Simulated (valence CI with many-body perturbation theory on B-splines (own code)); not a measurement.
Fm35+: key properties

Calculated by configuration interaction combined with many-body perturbation theory (CI+MBPT): five valence electrons over a frozen Dirac-Fock core [Kr] 4d10 4f14, radial functions for each j: 9 s, 9 p, 8 d, 6 f, 3 g, 1 h, with the one-electron correlation potential Σ1 (screened to all orders), the two-electron term Σ2, the three-electron term Σ3, Breit, model QED; selected single and double excitations, second order for the rest (own B-spline code, finite nucleus).

No measured spectrum was set against this ion. As an estimate, large intervals hold to a few tenths of a per cent, small ones and those within an open d or f shell to about a per cent. The list stops below the first excitations out of the core.

Levels are named by their leading jj configuration (3d3/2^4 stands for four electrons in 3d with j = 3/2), which in mixed levels can hold well under half, so a name can repeat and another be missing.

Rates and lifetimes use the calculated energies. Strong lines usually hold to 10 to 20 %, long lifetimes can be off by a factor of two.

Q: What is the ground level?

A: (5s^2 5p1/2^2 5p3/2) J=3/2, composition 48 % 5s2 5p3 2P° + 27 % 5s2 5p3 2D° + 24 % 5s2 5p3 4S°, g = 1.348.

Q: What are the static dipole polarisabilities of the lowest levels?

A: (5s^2 5p1/2^2 5p3/2) J=3/2 0.0825 (tensor 0.0026) bohr³, of which the core gives 0.0164.

Q: Name the longest-lived excited levels whose lifetime is computed, and their main decay.

A: (5s^2 5p1/2 5p3/2^2) J=5/2 at 121.78 eV lives 178 ns, mostly by E2 to (5s^2 5p1/2^2 5p3/2) J=3/2; (5s^2 5p1/2 5p3/2^2) J=1/2 at 126.74 eV lives 89.7 ns, mostly by M1 to (5s^2 5p1/2^2 5p3/2) J=3/2; (5s^2 5p1/2 5p3/2^2) J=3/2 at 118.00 eV lives 63.8 ns, mostly by M1 to (5s^2 5p1/2^2 5p3/2) J=3/2.

Q: Where does the other parity begin?

A: At (5s^2 5p1/2^2 5d3/2) J=3/2, 129.82 eV.

Q: What is the ionisation energy?

A: 1225 eV; NIST lists 1230 ± 60 eV (theoretical).

Time and hardware: the run behind this needed 2.8 min (wall time) on one thread of Arm Neoverse V1. The host was shared with other jobs.
